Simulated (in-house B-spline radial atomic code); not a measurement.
Fr⁴⁺. Computed with a B-spline radial atomic code. Model: all-electron spherical atom, spin shells full or empty, radial basis limit, no spin-orbit coupling, Breit or QED, empty-state partial waves extrapolated as (l+1/2)^-4, RPA, G0W0 and static COHSEX of the highest shell as one setting changes (uncorrelated shells keep exact exchange).

Empty levels are discrete states of a finite basis, so the steps are uneven.

Without the two-electron picture change, core correlation of heavy ions comes too large.

Given: element Fr; charge 4; filled core Xe; hamiltonian one-electron scalar X2C; mean-field start PBE0; highest l of empty states 9; nuclear rms radius 5.6951 fm; lowest nl shells left uncorrelated 0; highest mean-field shell 6p up; box radius 11.96 bohr.

Shell: 4f 7 7, 5d 5 5, 6s 1 1, 6p 3 0 (electrons up and down).

| highest empty level kept (hartree) | RPA correlation energy (hartree) | G0W0 level (eV) | G0W0 minus most complete (meV) | COHSEX level (eV) | linearised minus solved G0W0 (meV) |
| --- | --- | --- | --- | --- | --- |
| 8.33 | -1.2492 | -54.24 | 332.3 | -55.588 | -6.1 |
| 16.67 | -1.7762 | -54.375 | 197.5 | -55.898 | -6.5 |
| 29.17 | -2.3443 | -54.441 | 132 | -56.049 | -6.8 |
| 50 | -2.9369 | -54.482 | 90.1 | -56.159 | -6.9 |
| 83.33 | -3.7626 | -54.521 | 51.6 | -56.262 | -7.1 |
| 150 | -4.5081 | -54.54 | 32.1 | -56.319 | -7.1 |
| 250 | -5.2112 | -54.552 | 20.7 | -56.358 | -7.2 |
| 500 | -5.9525 | -54.561 | 11.1 | -56.389 | -7.2 |
| 1000 | ? | ? | ? | ? | ? |
| 2083.3 | -6.8262 | -54.57 | 3 | -56.414 | -7.2 |
| 5000 | ? | ? | ? | ? | ? |
| 16667 | -7.3588 | -54.573 | 0 | -56.423 | -7.3 |

Q: What follows for highest empty level kept = 5000?

A: RPA correlation energy -7.1711 hartree; G0W0 level -54.572 eV; G0W0 minus most complete 0.8 meV; COHSEX level -56.421 eV; linearised minus solved G0W0 -7.3 meV.

Q: What follows for highest empty level kept = 1000?

A: RPA correlation energy -6.438 hartree; G0W0 level -54.567 eV; G0W0 minus most complete 5.8 meV; COHSEX level -56.405 eV; linearised minus solved G0W0 -7.2 meV.

Cost: 12 timed runs behind this took 4.7 to 9.3 s of wall time each (median 7.4 s), on one thread of Arm Neoverse N1. The hosts were shared with other jobs.
